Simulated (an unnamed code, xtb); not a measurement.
Relative energy of two structures of C4H9BO2

We compare X, `B[C@@H]1CO[C@H]1OC`, a singlet, with Y, a singlet given by its coordinates. Both are isolated molecules in the gas phase, relaxed with r2SCAN-D4/def2-SVP; the shapes shown needn't be the lowest conformers.

X (Å):

```
atom    x (Å)    y (Å)    z (Å)
   C   1.1379  -0.3634  -1.0281
   C   0.9149  -1.8644  -1.3206
   C  -0.3480  -0.3583  -0.6498
   C  -1.8993  -0.2163   1.0849
   B   1.7813   0.6408  -2.0154
   O  -0.4765  -1.7523  -0.9731
   O  -0.5498  -0.0724   0.6870
   H   1.3785   1.7795  -2.0784
   H   2.7333   0.3146  -2.6870
   H   1.7266  -0.2070  -0.0966
   H   1.4559  -2.5775  -0.6732
   H   1.0461  -2.1685  -2.3745
   H  -1.0457   0.2416  -1.2765
   H  -2.2447  -1.2563   0.9515
   H  -2.5623   0.4556   0.5054
   H  -1.9586   0.0525   2.1480
```

Y (Å):

```xyz
16

C     1.3874    0.1130   -0.5146
C     1.0823   -0.1664    0.9676
C    -0.0628    0.5684   -0.5526
C    -1.7597   -1.1098   -1.3281
B     1.0224   -1.1218   -1.5185
O    -0.3268    0.1855    0.7549
O    -0.5345   -0.4200   -1.5618
H     1.4377   -1.0876   -2.6584
H     0.8973   -2.2256   -1.0127
H     2.2008    0.8087   -0.7571
H     1.1925   -1.2073    1.3146
H     1.5247    0.5269    1.7029
H    -0.4907    1.5482   -0.8325
H    -1.8313   -1.8886   -2.0976
H    -2.5976   -0.4028   -1.4298
H    -1.7622   -1.5608   -0.3246
```

Close contacts (Å): C1–C2 1.54, C1–C3 1.52, C1–B5 1.63, C2–O6 1.47, C3–O6 1.39, C3–O7 1.49, C4–O7 1.43, B5–O7 1.71, C1–H10 1.10, C2–H11 1.10, C2–H12 1.10, C3–H13 1.11, C4–H14 1.10, C4–H15 1.10, C4–H16 1.10, B5–H8 1.21, B5–H9 1.22.

Energies in hartree; the thermal terms are from GFN2-xTB frequencies at re-optimised GFN2-xTB minima (ideal gas, soft modes damped towards free rotors, one conformer each, 298.15 K, 1 atm) and include the zero-point energy:

|  | X | Y |
| --- | --- | --- |
| E, CCSD(T)/def2-SVP | −331.893034 | −331.901990 |
| E, MP2/def2-SVP | −331.793100 | −331.803285 |
| E, MP2/def2-TZVPP | −332.419091 | −332.426495 |
| zero-point energy | 0.125654 | 0.128514 |
| H(298 K) − E | 0.134879 | 0.136469 |
| G(298 K) − E | 0.092988 | 0.097796 |

Question: Correct the CCSD(T) difference for the basis set by the MP2 change, then work out ΔE, ΔE₀, ΔH and ΔG for X → Y in kcal/mol (1 Eh = 627.51 kcal/mol) and the equilibrium ratio [Y]/[X].

Answer: 1. Differences Y − X: CCSD(T) −0.008956, MP2 in the small set −0.010185, MP2 in the large set −0.007404 Eh.
2. ΔE = −0.008956 + (−0.007404 − (−0.010185)) = −0.006175 Eh = −3.87 kcal/mol.
3. ΔE₀ = ΔE + ΔZPE = −0.006175 + (+0.002860) Eh = −2.08 kcal/mol.
4. ΔH = ΔE + (+0.001590) Eh = −2.88 kcal/mol.
5. ΔG = ΔE + (+0.004808) Eh = −0.86 kcal/mol, so ΔS = (ΔH − ΔG)/T = −28.3 J/(mol K).
6. kT = 0.9442 mEh, so K = [Y]/[X] = exp(−ΔG/kT) = exp(+1.45) ≈ 4.3.

The two are too close for this level to say which is favoured. An error of 1 kcal/mol in ΔG would change K by a factor of 5.4. HF/def2-SVP gave ΔE the other sign. Mirror images and further conformers aren't counted.

Other levels gave ΔE = −5.1 (r2SCAN-D4/def2-SVP); +4.2 (HF/def2-SVP); −6.4 (MP2/def2-SVP); −5.6 (CCSD(T)/def2-SVP) kcal/mol. The correlated steps freeze 7 core orbitals. Programs: unnamed code, xtb 6.7.1.

Wall-clock times with 16 atoms in the input: unnamed code (10 runs), 0.24 s to 1.9 min each. They ran on 2 threads of Arm Neoverse V2. The hosts were shared, and the unnamed code was a development build.
